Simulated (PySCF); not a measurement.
## At⁴³⁺: ionisation energy

At⁴³⁺ [Kr] 4d6 [4d3/2^4 4d5/2^2, M_J = 4] → At⁴⁴⁺ [Kr] 4d5 [4d3/2^4 4d5/2^1, M_J = 5/2], as a difference of total energies. All numbers are calculated (PySCF 2.14, the two-component X2C-1e Hamiltonian, in an even-tempered Gaussian basis (16 s from 5.5 bohr⁻², ratio 2.8; 14 p from 7.2 bohr⁻², ratio 2.8; 9 d from 7.2 bohr⁻², ratio 2.8; 3 f from 29 bohr⁻², ratio 3)). Correlated levels: [Ar] 3d10 frozen; the 90 highest virtual spinors dropped. "Screened" scales the spin-orbit matrix elements by Boettger's factors to mimic the two-electron term; Breit and QED terms are absent.

```tsv
method	ionisation energy (eV)
GHF (spin-free)	2209.8
GMP2 (spin-free)	2210.2
GHF (screened spin-orbit)	2203.2
GMP2 (screened spin-orbit)	2202.9
```

Breit and QED terms and the two-electron picture change are absent.

The spin-free rows relax to the high-spin LS determinant and lack the spin-orbit shift.

The labels give the starting determinants; with spin-orbit coupling the two ends relaxed to ⟨J²⟩ = 20.01, ⟨L²⟩ = 13.14, ⟨S²⟩ = 2.95 and ⟨J²⟩ = 8.75, ⟨L²⟩ = 6.62, ⟨S²⟩ = 2.84.

For comparison: 2203 ± 4 eV (theoretical estimate listed by NIST; NIST Atomic Spectra Database, ionization energies).
